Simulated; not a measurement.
Species: Hf70+. Configuration: 1s1 2p1 (not the ground configuration). All-electron calculation, scalar-relativistic Kohn-Sham, PBEsol, spin-polarised, spherical densities, point nucleus; open shells are filled with parallel spins first (spin-orbit coupling, left out, can overturn this in heavy ions). Program: a radial shooting solver on a logarithmic mesh with Libxc functionals.

Radial electron density D(r) = 4 pi r^2 rho(r):

r (bohr)  D(r) (e/bohr)
0.001463          5.325
0.001802          7.225
0.002236          9.802
0.002753          12.97
0.003417          17.02
0.004207          21.66
0.005221          27.06
0.006428          32.45
0.007914          37.45
0.009822          41.35
0.01209           42.95
0.01501           41.70
0.01848           37.66
0.02293           31.50
0.02824           25.35
0.03505           20.42
0.04315           17.62
0.05355           15.72
0.06593           13.27
0.08183           9.408
0.1007            5.295
0.125             2.099
0.154            0.5809
0.1911          0.09206
0.2352         0.008536
0.292         0.0003323

D(r) has 1 maximum, at r = 0.0124 bohr.

Time and hardware: the calculation behind this took 0.06 s of wall time on one thread (processor not recorded).
